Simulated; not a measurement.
Db V, 101 electrons, occupied as [Rn] 5f14 6d1. Calculated with a radial shooting solver on a logarithmic mesh with Libxc functionals: Dirac Kohn-Sham, PBE, spin-unpolarised, spherical densities, point nucleus; open shells are shared between the two j in proportion to 2j + 1. Some entries of the table are withheld. Estimate them.

| orbital | occ. | eigenvalue (Ry) | <r^2> (bohr^2) |
|---|---|---|---|
| 1s1/2 | 2 | -11896.11 | 0.0001742 |
| 2s1/2 | 2 | -2346.154 | 0.002510 |
| 2p1/2 | 2 | (1) | 0.001671 |
| 2p3/2 | 4 | (2) | 0.002825 |
| 3s1/2 | 2 | -618.3025 | 0.01643 |
| 3p1/2 | 2 | -583.8264 | 0.01456 |
| 3p3/2 | 4 | -450.8249 | 0.02056 |
| 3d3/2 | 4 | -400.2964 | 0.01517 |
| 3d5/2 | 6 | -375.9099 | 0.01671 |
| 4s1/2 | 2 | -171.6169 | 0.07442 |
| 4p1/2 | 2 | -155.6152 | 0.07311 |
| 4p3/2 | 4 | -118.7264 | 0.09803 |
| 4d3/2 | 4 | -94.64988 | 0.09433 |
| 4d5/2 | 6 | -88.33843 | 0.1017 |
| 4f5/2 | 6 | -56.63024 | 0.08962 |
| 4f7/2 | 8 | -54.82799 | 0.09292 |
| 5s1/2 | 2 | -43.33577 | (3) |
| 5p1/2 | 2 | -36.57767 | 0.3138 |
| 5p3/2 | 4 | -26.61140 | 0.4207 |
| 5d3/2 | 4 | -17.01758 | 0.4944 |
| 5d5/2 | 6 | -15.57144 | 0.5362 |
| 6s1/2 | 2 | -9.06153 | 1.366 |
| 6p1/2 | 2 | -6.91832 | 1.638 |
| 6p3/2 | 4 | -5.19427 | 2.352 |
| 5f5/2 | 6 | -4.73955 | 0.9231 |
| 5f7/2 | 8 | -4.49292 | 0.9769 |
| 6d3/2 | 0.4 | -2.87595 | (4) |
| 6d5/2 | 0.6 | -2.73754 | (5) |

Answer. 
(1) 2p1/2 eigenvalue (Ry): -2269.094
(2) 2p3/2 eigenvalue (Ry): -1710.977
(3) 5s1/2 <r^2> (bohr^2): 0.2970
(4) 6d3/2 <r^2> (bohr^2): 4.129
(5) 6d5/2 <r^2> (bohr^2): 4.521

Cost: the calculation behind this needed 0.31 s of wall time on one thread (processor not recorded).
